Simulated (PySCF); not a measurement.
PySCF input for 2-fluoro-2-methylpropane (C4H9F), SMILES CC(C)(C)F, PBE/def2-TZVP. Geometry: PBE-D3(BJ)/def2-SVP.

```python
import numpy as np
from pyscf import gto, scf, dft, lo
from pyscf.data import radii
from pyscf.prop.polarizability import rks as pol

mol = gto.M(
    atom='''
    C     1.26697170    0.73148645   -0.43741475
    C    -0.00000000   -0.00000000    0.00288734
    C     0.00000000   -1.46297291   -0.43741473
    C    -1.26697171    0.73148645   -0.43741474
    F     0.00000001    0.00000001    1.41849985
    H     1.33891631    0.77302370   -1.54255973
    H     1.26690147    1.76833551   -0.04711305
    H     2.16487422    0.21300111   -0.04711305
    H    -0.00000000   -1.54604740   -1.54255971
    H    -0.89797274   -1.98133662   -0.04711303
    H     0.89797274   -1.98133661   -0.04711304
    H    -1.26690148    1.76833551   -0.04711305
    H    -1.33891633    0.77302369   -1.54255972
    H    -2.16487421    0.21300110   -0.04711303
    ''',
    basis='def2-TZVP',
    charge=0,
    spin=0,
    symmetry=True,
    max_memory=1600,
    verbose=4,
)
mf = dft.RKS(mol, xc='pbe').density_fit(auxbasis='def2-universal-jkfit')
mf.grids.level = 3
mf.conv_tol = 1e-10
mf.max_cycle = 100
mf.kernel()
mf.analyze()

dm = mf.make_rdm1()
dma, dmb = (dm[0], dm[1]) if dm.ndim == 3 else (dm / 2, dm / 2)
S, Zs, sl = mol.intor('int1e_ovlp'), mol.atom_charges(), mol.aoslice_by_atom()[:, 2:]
def atom_sum(d, blocks=sl):
    return np.array([d[p0:p1].sum() for p0, p1 in blocks])
pop = {'Mulliken': (atom_sum(np.diag(dma @ S)), atom_sum(np.diag(dmb @ S)))}
for name, c in (('lowdin', lo.orth_ao(mol, 'lowdin', pre_orth_ao=None)), ('meta_lowdin', lo.orth_ao(mol, 'meta_lowdin'))):
    c = S @ c
    pop[name] = (atom_sum(np.diag(c.T @ dma @ c)), atom_sum(np.diag(c.T @ dmb @ c)))
orbo = mf.mo_coeff[:, mf.mo_occ > 0]
c = S @ lo.vec_lowdin(lo.iao.iao(mol, orbo), S)
ref = lo.iao.reference_mol(mol).aoslice_by_atom()[:, 2:]
pop['IAO'] = (atom_sum(np.diag(c.T @ dma @ c), ref), atom_sum(np.diag(c.T @ dmb @ c), ref))
for name, (a, b) in pop.items():
    print(name, 'charges', (Zs - a - b).round(4), 'spin', (a - b).round(4))
PS, RS = (dma + dmb) @ S, (dma - dmb) @ S
mayer = np.array([[(PS[a:b, c:d] * PS[c:d, a:b].T + RS[a:b, c:d] * RS[c:d, a:b].T).sum() for c, d in sl] for a, b in sl])
c = S @ lo.orth_ao(mol, 'lowdin', pre_orth_ao=None)
wa, wb = c.T @ dma @ c, c.T @ dmb @ c
wiberg = np.array([[2 * (wa[a:b, e:f]**2 + wb[a:b, e:f]**2).sum() for e, f in sl] for a, b in sl])
for i in range(mol.natm):
    for j in range(i):
        if max(mayer[i, j], wiberg[i, j]) > 0.1:
            print(f'bond order {mol.atom_symbol(j)}{j + 1}-{mol.atom_symbol(i)}{i + 1}: Mayer {mayer[i, j]:.3f}, Wiberg (Lowdin) {wiberg[i, j]:.3f}')
# multipoles about the centre of nuclear charge
Zn = np.array([gto.charge(mol.atom_pure_symbol(i)) for i in range(mol.natm)])
O = Zn @ mol.atom_coords() / Zn.sum()
R = mol.atom_coords() - O
with mol.with_common_orig(O):
    r, rr = mol.intor('int1e_r'), mol.intor('int1e_rr').reshape(3, 3, mol.nao, mol.nao)
dip = (Zs @ R - np.einsum('xij,ij->x', r, dma + dmb)) * 2.541746473
q2 = np.einsum('a,ax,ay->xy', Zs, R, R) - np.einsum('xyij,ij->xy', rr, dma + dmb)
quad = (1.5 * q2 - 0.5 * np.trace(q2) * np.eye(3)) * 1.3450342
print('dipole / D', dip.round(4), 'traceless quadrupole (Buckingham) / D A', quad.round(4))
# charges fitted to the electrostatic potential on shells of 1.4 to 2.0 van der Waals radii
rv = radii.VDW[Zn]
leb = dft.LebedevGrid.MakeAngularGrid(50)[:, :3]
pts = np.vstack([p for s in (1.4, 1.6, 1.8, 2.0) for i in range(mol.natm) for p in [mol.atom_coord(i) + s * rv[i] * leb]
                 for p in [p[(np.linalg.norm(p[:, None] - mol.atom_coords(), axis=2) >= s * rv - 1e-6).all(1)]]])
A = 1 / np.linalg.norm(pts[:, None] - mol.atom_coords(), axis=2)
V = A @ Zs - np.hstack([np.einsum('gij,ij->g', mol.intor('int1e_grids', grids=p), dma + dmb) for p in np.array_split(pts, 40)])
n = mol.natm
esp = np.linalg.solve(np.block([[A.T @ A, np.ones((n, 1))], [np.ones((1, n)), np.zeros((1, 1))]]), np.r_[A.T @ V, mol.charge])[:n]
print('ESP charges', esp.round(4))
p = pol.Polarizability(mf)
p.max_cycle_cphf = 60
try:
    alpha = p.polarizability()
except RuntimeError as err:
    print('polarisability failed:', err)
```

It prints:

```
PySCF version 2.14.0

[INPUT] verbose = 4
[INPUT] num. atoms = 14
[INPUT] num. electrons = 42
[INPUT] charge = 0
[INPUT] spin (= nelec alpha-beta = 2S) = 0
[INPUT] symmetry True subgroup None
[INPUT] Mole.unit = angstrom
[INPUT] Symbol           X                Y                Z      unit          X                Y                Z       unit  Magmom
[INPUT]  1 C      1.266971700000   0.731486450000  -0.437414750000 AA    2.394229520575   1.382309054330  -0.826594080345 Bohr   0.0
[INPUT]  2 C      0.000000000000   0.000000000000   0.002887340000 AA    0.000000000000   0.000000000000   0.005456281829 Bohr   0.0
[INPUT]  3 C      0.000000000000  -1.462972910000  -0.437414730000 AA    0.000000000000  -2.764618127558  -0.826594042551 Bohr   0.0
[INPUT]  4 C     -1.266971710000   0.731486450000  -0.437414740000 AA   -2.394229539472   1.382309054330  -0.826594061448 Bohr   0.0
[INPUT]  5 F      0.000000010000   0.000000010000   1.418499850000 AA    0.000000018897   0.000000018897   2.680576224237 Bohr   0.0
[INPUT]  6 H      1.338916310000   0.773023700000  -1.542559730000 AA    2.530185129613   1.460803080798  -2.915015420483 Bohr   0.0
[INPUT]  7 H      1.266901470000   1.768335510000  -0.047113050000 AA    2.394096805109   3.341669810243  -0.089030761393 Bohr   0.0
[INPUT]  8 H      2.164874220000   0.213001110000  -0.047113050000 AA    4.091019369931   0.402513762128  -0.089030761393 Bohr   0.0
[INPUT]  9 H      0.000000000000  -1.546047400000  -1.542559710000 AA    0.000000000000  -2.921606161596  -2.915015382689 Bohr   0.0
[INPUT] 10 H     -0.897972740000  -1.981336620000  -0.047113030000 AA   -1.696922545925  -3.744183572371  -0.089030723598 Bohr   0.0
[INPUT] 11 H      0.897972740000  -1.981336610000  -0.047113040000 AA    1.696922545925  -3.744183553474  -0.089030742496 Bohr   0.0
[INPUT] 12 H     -1.266901480000   1.768335510000  -0.047113050000 AA   -2.394096824006   3.341669810243  -0.089030761393 Bohr   0.0
[...]
MO #189 (A' #110), energy= 4.76850500447805 occ= 0
MO #190 (A" #80), energy= 4.76853566094361 occ= 0
MO #191 (A' #111), energy= 4.76857888395434 occ= 0
MO #192 (A' #112), energy= 5.34150508895906 occ= 0
MO #193 (A" #81), energy= 6.77200440636527 occ= 0
MO #194 (A' #113), energy= 6.7839298231893 occ= 0
MO #195 (A' #114), energy= 6.88673668321343 occ= 0
MO #196 (A" #82), energy= 6.88674695127046 occ= 0
MO #197 (A' #115), energy= 7.08749361806451 occ= 0
MO #198 (A" #83), energy= 7.08751490261574 occ= 0
MO #199 (A' #116), energy= 7.13538625134155 occ= 0
MO #200 (A" #84), energy= 8.26459410892636 occ= 0
MO #201 (A' #117), energy= 8.26464396601275 occ= 0
MO #202 (A" #85), energy= 8.69561436515675 occ= 0
MO #203 (A' #118), energy= 8.69561979320092 occ= 0
MO #204 (A' #119), energy= 8.88001113228749 occ= 0
MO #205 (A' #120), energy= 21.9919870699051 occ= 0
MO #206 (A' #121), energy= 22.0549739282829 occ= 0
MO #207 (A" #86), energy= 22.0549771870037 occ= 0
MO #208 (A' #122), energy= 22.2305169804125 occ= 0
MO #209 (A' #123), energy= 56.9022771672151 occ= 0
 ** Mulliken pop on meta-lowdin orthogonal AOs  **
 ** Mulliken pop  **
pop of  0 C 1s            1.99985
pop of  0 C 2s            1.04693
pop of  0 C 3s            0.00216
pop of  0 C 4s            0.00094
pop of  0 C 5s            0.00004
pop of  0 C 2px           1.06166
pop of  0 C 2py           1.11105
pop of  0 C 2pz           1.11693
pop of  0 C 3px           0.00242
pop of  0 C 3py           0.00190
pop of  0 C 3pz           0.00325
pop of  0 C 4px           0.00044
pop of  0 C 4py           0.00033
pop of  0 C 4pz           0.00021
pop of  0 C 3dxy          0.00087
pop of  0 C 3dyz          0.00051
pop of  0 C 3dz^2         0.00150
pop of  0 C 3dxz          0.00046
pop of  0 C 3dx2-y2       0.00067
pop of  0 C 4dxy          0.00015
pop of  0 C 4dyz          0.00014
pop of  0 C 4dz^2         0.00023
pop of  0 C 4dxz          0.00021
pop of  0 C 4dx2-y2       0.00029
pop of  0 C 4f-3          0.00077
pop of  0 C 4f-2          0.00004
pop of  0 C 4f-1          0.00004
pop of  0 C 4f+0          0.00106
pop of  0 C 4f+1          0.00006
pop of  0 C 4f+2          0.00006
pop of  0 C 4f+3          0.00003
pop of  1 C 1s            1.99987
pop of  1 C 2s            0.95735
pop of  1 C 3s            0.00363
pop of  1 C 4s            0.00011
pop of  1 C 5s            0.00004
pop of  1 C 2px           1.00767
pop of  1 C 2py           1.00767
pop of  1 C 2pz           0.66774
pop of  1 C 3px           0.00325
pop of  1 C 3py           0.00325
pop of  1 C 3pz           0.00611
pop of  1 C 4px           0.00019
pop of  1 C 4py           0.00019
pop of  1 C 4pz           0.00022
pop of  1 C 3dxy          0.00083
pop of  1 C 3dyz          0.00298
pop of  1 C 3dz^2         0.00199
pop of  1 C 3dxz          0.00298
pop of  1 C 3dx2-y2       0.00083
pop of  1 C 4dxy          0.00028
pop of  1 C 4dyz          0.00014
pop of  1 C 4dz^2         0.00049
pop of  1 C 4dxz          0.00014
pop of  1 C 4dx2-y2       0.00028
pop of  1 C 4f-3          0.00058
pop of  1 C 4f-2          0.00005
pop of  1 C 4f-1          0.00021
pop of  1 C 4f+0          0.00056
pop of  1 C 4f+1          0.00021
pop of  1 C 4f+2          0.00005
pop of  1 C 4f+3          0.00000
pop of  2 C 1s            1.99985
pop of  2 C 2s            1.04693
pop of  2 C 3s            0.00216
pop of  2 C 4s            0.00094
pop of  2 C 5s            0.00004
pop of  2 C 2px           1.13574
pop of  2 C 2py           1.03697
pop of  2 C 2pz           1.11693
pop of  2 C 3px           0.00164
pop of  2 C 3py           0.00268
pop of  2 C 3pz           0.00325
pop of  2 C 4px           0.00028
pop of  2 C 4py           0.00049
pop of  2 C 4pz           0.00021
pop of  2 C 3dxy          0.00057
pop of  2 C 3dyz          0.00043
pop of  2 C 3dz^2         0.00150
pop of  2 C 3dxz          0.00054
pop of  2 C 3dx2-y2       0.00096
pop of  2 C 4dxy          0.00036
pop of  2 C 4dyz          0.00025
pop of  2 C 4dz^2         0.00023
pop of  2 C 4dxz          0.00010
pop of  2 C 4dx2-y2       0.00008
pop of  2 C 4f-3          0.00077
pop of  2 C 4f-2          0.00006
pop of  2 C 4f-1          0.00007
pop of  2 C 4f+0          0.00106
pop of  2 C 4f+1          0.00002
pop of  2 C 4f+2          0.00004
pop of  2 C 4f+3          0.00003
pop of  3 C 1s            1.99985
pop of  3 C 2s            1.04693
pop of  3 C 3s            0.00216
pop of  3 C 4s            0.00094
pop of  3 C 5s            0.00004
pop of  3 C 2px           1.06166
pop of  3 C 2py           1.11105
pop of  3 C 2pz           1.11693
pop of  3 C 3px           0.00242
pop of  3 C 3py           0.00190
pop of  3 C 3pz           0.00325
pop of  3 C 4px           0.00044
pop of  3 C 4py           0.00033
pop of  3 C 4pz           0.00021
pop of  3 C 3dxy          0.00087
pop of  3 C 3dyz          0.00051
pop of  3 C 3dz^2         0.00150
pop of  3 C 3dxz          0.00046
pop of  3 C 3dx2-y2       0.00067
pop of  3 C 4dxy          0.00015
pop of  3 C 4dyz          0.00014
pop of  3 C 4dz^2         0.00023
pop of  3 C 4dxz          0.00021
pop of  3 C 4dx2-y2       0.00029
pop of  3 C 4f-3          0.00077
pop of  3 C 4f-2          0.00004
pop of  3 C 4f-1          0.00004
pop of  3 C 4f+0          0.00106
pop of  3 C 4f+1          0.00006
pop of  3 C 4f+2          0.00006
pop of  3 C 4f+3          0.00003
pop of  4 F 1s            1.99995
pop of  4 F 2s            1.86658
pop of  4 F 3s            0.00423
pop of  4 F 4s            0.00039
pop of  4 F 5s            0.00002
pop of  4 F 2px           1.96136
pop of  4 F 2py           1.96136
pop of  4 F 2pz           1.52514
pop of  4 F 3px           0.00364
pop of  4 F 3py           0.00364
pop of  4 F 3pz           0.00085
pop of  4 F 4px           0.00008
pop of  4 F 4py           0.00008
pop of  4 F 4pz           0.00008
pop of  4 F 3dxy          0.00003
pop of  4 F 3dyz          0.00096
pop of  4 F 3dz^2         0.00292
pop of  4 F 3dxz          0.00096
pop of  4 F 3dx2-y2       0.00003
pop of  4 F 4dxy          0.00001
pop of  4 F 4dyz          0.00009
pop of  4 F 4dz^2         0.00030
pop of  4 F 4dxz          0.00009
pop of  4 F 4dx2-y2       0.00001
pop of  4 F 4f-3          0.00000
pop of  4 F 4f-2          0.00000
pop of  4 F 4f-1          0.00005
pop of  4 F 4f+0          0.00013
pop of  4 F 4f+1          0.00005
pop of  4 F 4f+2          0.00000
pop of  4 F 4f+3          0.00000
pop of  5 H 1s            0.87635
pop of  5 H 2s            0.00314
pop of  5 H 3s            0.00225
pop of  5 H 2px           0.00008
pop of  5 H 2py           0.00006
pop of  5 H 2pz           0.00062
pop of  6 H 1s            0.87371
pop of  6 H 2s            0.00388
pop of  6 H 3s            0.00239
pop of  6 H 2px           0.00005
pop of  6 H 2py           0.00050
pop of  6 H 2pz           0.00012
pop of  7 H 1s            0.87371
pop of  7 H 2s            0.00388
pop of  7 H 3s            0.00239
pop of  7 H 2px           0.00042
pop of  7 H 2py           0.00013
pop of  7 H 2pz           0.00012
pop of  8 H 1s            0.87636
pop of  8 H 2s            0.00314
pop of  8 H 3s            0.00225
pop of  8 H 2px           0.00006
pop of  8 H 2py           0.00008
pop of  8 H 2pz           0.00062
pop of  9 H 1s            0.87371
pop of  9 H 2s            0.00388
pop of  9 H 3s            0.00239
pop of  9 H 2px           0.00036
pop of  9 H 2py           0.00019
pop of  9 H 2pz           0.00012
pop of  10 H 1s           0.87371
pop of  10 H 2s           0.00388
pop of  10 H 3s           0.00239
pop of  10 H 2px          0.00036
pop of  10 H 2py          0.00019
pop of  10 H 2pz          0.00012
pop of  11 H 1s           0.87371
pop of  11 H 2s           0.00388
pop of  11 H 3s           0.00239
pop of  11 H 2px          0.00005
pop of  11 H 2py          0.00050
pop of  11 H 2pz          0.00012
pop of  12 H 1s           0.87635
pop of  12 H 2s           0.00314
pop of  12 H 3s           0.00225
pop of  12 H 2px          0.00008
pop of  12 H 2py          0.00006
pop of  12 H 2pz          0.00062
pop of  13 H 1s           0.87371
pop of  13 H 2s           0.00388
pop of  13 H 3s           0.00239
pop of  13 H 2px          0.00042
pop of  13 H 2py          0.00013
pop of  13 H 2pz          0.00012
 [note: PySCF takes these on meta-Lowdin orbitals]
 ** Mulliken atomic charges  **
charge of    0C =     -0.35519
charge of    1C =      0.33010
charge of    2C =     -0.35519
charge of    3C =     -0.35519
charge of    4F =     -0.33307
charge of    5H =      0.11749
charge of    6H =      0.11934
charge of    7H =      0.11934
charge of    8H =      0.11749
charge of    9H =      0.11934
charge of   10H =      0.11934
charge of   11H =      0.11934
charge of   12H =      0.11749
charge of   13H =      0.11934
Dipole moment(X, Y, Z, Debye):  0.00000, -0.00008, -1.79356
Mulliken charges [-0.3403  0.1903 -0.3405 -0.3403 -0.2141  0.1079  0.1202  0.1202  0.1079
  0.1202  0.1202  0.1202  0.1079  0.1202] spin [0. 0. 0. 0. 0. 0. 0. 0. 0. 0. 0. 0. 0. 0.]
lowdin charges [-0.2769 -0.4576 -0.2769 -0.2769  0.1108  0.1314  0.1306  0.1306  0.1314
  0.1306  0.1306  0.1306  0.1314  0.1306] spin [0. 0. 0. 0. 0. 0. 0. 0. 0. 0. 0. 0. 0. 0.]
meta_lowdin charges [-0.3552  0.3301 -0.3552 -0.3552 -0.3331  0.1175  0.1193  0.1193  0.1175
  0.1193  0.1193  0.1193  0.1175  0.1193] spin [0. 0. 0. 0. 0. 0. 0. 0. 0. 0. 0. 0. 0. 0.]
IAO charges [-0.4355  0.3244 -0.4355 -0.4355 -0.3417  0.1447  0.1483  0.1483  0.1447
  0.1483  0.1483  0.1483  0.1447  0.1483] spin [0. 0. 0. 0. 0. 0. 0. 0. 0. 0. 0. 0. 0. 0.]
bond order C1-C2: Mayer 0.987, Wiberg (Lowdin) 1.209
bond order C1-C3: Mayer -0.010, Wiberg (Lowdin) 0.146
bond order C2-C3: Mayer 0.988, Wiberg (Lowdin) 1.209
bond order C1-C4: Mayer -0.010, Wiberg (Lowdin) 0.146
bond order C2-C4: Mayer 0.987, Wiberg (Lowdin) 1.209
bond order C3-C4: Mayer -0.010, Wiberg (Lowdin) 0.146
bond order C1-F5: Mayer -0.016, Wiberg (Lowdin) 0.112
bond order C2-F5: Mayer 1.030, Wiberg (Lowdin) 1.518
bond order C3-F5: Mayer -0.016, Wiberg (Lowdin) 0.112
bond order C4-F5: Mayer -0.016, Wiberg (Lowdin) 0.112
bond order C1-H6: Mayer 0.951, Wiberg (Lowdin) 0.892
bond order C1-H7: Mayer 0.965, Wiberg (Lowdin) 0.893
bond order C1-H8: Mayer 0.965, Wiberg (Lowdin) 0.893
bond order C3-H9: Mayer 0.951, Wiberg (Lowdin) 0.892
bond order C3-H10: Mayer 0.965, Wiberg (Lowdin) 0.893
bond order C3-H11: Mayer 0.965, Wiberg (Lowdin) 0.893
bond order C4-H12: Mayer 0.965, Wiberg (Lowdin) 0.893
bond order C4-H13: Mayer 0.951, Wiberg (Lowdin) 0.892
bond order C4-H14: Mayer 0.965, Wiberg (Lowdin) 0.893
dipole / D [ 0.0000e+00 -1.0000e-04 -1.7936e+00] traceless quadrupole (Buckingham) / D A [[ 1.4906e+00  0.0000e+00 -0.0000e+00]
 [ 0.0000e+00  1.4911e+00  3.0000e-04]
 [-0.0000e+00  3.0000e-04 -2.9817e+00]]
ESP charges [-0.7128  0.8972 -0.692  -0.7128 -0.3291  0.1734  0.1742  0.1739  0.1689
  0.1687  0.1687  0.1742  0.1734  0.1739]
Isotropic polarizability 53.6413923404
Polarizability anisotropy 5.68795125428
```

Self-consistency was reached.

Cost: around 70 core-seconds (rough).
